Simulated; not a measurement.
Frontier orbitals of C4H3BrS, SMILES `Brc1ccsc1`.

Charge 0, multiplicity 1. Correlated methods include outer-core shells of Br, which these sets cover unevenly. Scalar relativity is left out up to krypton. The structure was optimised at the PBE0-D4/def2-TZVP level. Basis def2-TZVPP.

Orbital energies of one run (eV). Highest occupied ones, from the top: -6.52, -7.05, -7.95, -8.78, -9.71, -10.78, -11.15, -11.31, -11.61, -13.94, -15.27, -15.96, -19.62, -20.51. Empty: -1.12, -0.39, 0.50, 0.61, 1.58, 2.14.

(1) Which functional gave them?
A. B97M-V
B. LDA (SPW92)
C. BHLYP
D. HSE06 (plane-wave form)

## Answers

(1) D. HOMO energies: HSE06 -6.52, BHLYP -7.78, B97M-V -6.07, LDA (SPW92) -6.04 eV.

Wall time of a run on this molecule: PBE0-D4/def2-TZVP vibrational analysis, 3.9 min. It ran on 4 threads of Arm Neoverse V1. Shared host; development build.
